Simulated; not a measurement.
`CB[TeH]` + `O=[CH][GaH2]` → `B[TeH]` + `C[C](=O)[GaH2]`  (redistribution)

Isolated molecules relaxed with PBE0-D4/def2-TZVP; ΔE leaves out vibrations. CBS: MP2 limit from def2 TZ/QZ plus the TZ coupled-cluster correction, frozen cores. DFT in def2-TZVPP. HSE06 is defined as in plane-wave codes. def2 core potentials past Kr. For Ga, Te outer-core shells are correlated without core-valence functions, which leaves a few kJ/mol of doubt a bond. Scalar relativity is left out up to krypton.

(1) Is it downhill or uphill in electronic energy at CCSD(T)/CBS, and by how much? (Best estimate.)

(2) What do these levels give: HSE06-D4, CAM-B3LYP-D4, revPBE, CAM-B3LYP, MP2/def2-QZVPP, HF/CBS(def2)? (An estimate is asked.)

Largest T1 diagnostic among the species: 0.017.

## Answers

(1) Computed: Uphill: ΔE = +6.3 kJ/mol.

(2) The program gave: HSE06-D4 6.8, CAM-B3LYP-D4 5.5, revPBE 6.6, CAM-B3LYP 5.4, MP2/def2-QZVPP 7.3, HF/CBS(def2) 8.9 kJ/mol.

Leaving LDA and LC-ωPBE aside and taking each functional with its dispersion term where it has one, the values, not all of them listed here, spread over 4.3 kJ/mol, from r2SCAN-D4 to ωB97M-V. LDA lies −5.8 kJ/mol from PBE without D4.

Wall times of runs on species here (5 to 9 atoms): PBE0-D4/def2-TZVPP single point (4 runs), 1.1 to 3.8 s each; CCSD(T)/def2-QZVPP single point, 7.5 min. They ran on 2 threads of various Arm Neoverse and Intel Xeon processors. The hosts were shared, and the program was a development build.
